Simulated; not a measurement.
`F[SiH]([S])Cl` radical. The species carries charge 0 and has multiplicity 2.

```xyz
5

F    -0.1328    1.5441    0.5653
Si    0.1211    0.0770    0.0176
S    -0.7666   -0.2482   -1.8589
Cl   -0.8009   -1.2441    1.2621
H     1.5792   -0.1289    0.0139
```

Problem. List the harmonic frequencies (cm⁻¹, unscaled) at PBE0-D4/def2-TZVP. (Estimate.)

Solution. The calculation gave: 131, 206, 285, 515, 568, 735, 825, 918, 2283.

Problem. Is this a minimum?

Solution. Yes, all 9 modes are real.

Problem. Give the ideal-gas thermochemistry at 298.15 K and 1 bar (rigid rotor, harmonic oscillator; point group C1, symmetry number 1).

Solution. Zero-point energy 38.7 kJ/mol; H(298) − E = 54.6 kJ/mol; entropy 321.8 J/(mol·K), of which translation 168.1, rotation 113.5, vibration 34.4, electronic 5.8; G(298) − E = -41.4 kJ/mol.

Problem. And at 400, 500, 600, 800 and 1000 K?

Solution. 
| T (K) | H − E (kJ/mol) | S (J/mol/K) | G − E (kJ/mol) |
| --- | --- | --- | --- |
| 400 | 62.5 | 344.7 | -75.3 |
| 500 | 71.0 | 363.6 | -110.8 |
| 600 | 80.0 | 379.9 | -148.0 |
| 800 | 98.8 | 406.9 | -226.8 |
| 1000 | 118.4 | 428.8 | -310.4 |

Wall-clock times of runs on this molecule (5 atoms): PBE0-D4/def2-TZVP relaxation, 1.7 min; PBE0-D4/def2-TZVP vibrational analysis, 2.6 min. They ran on 2 threads (processor not recorded). The program was a development build.
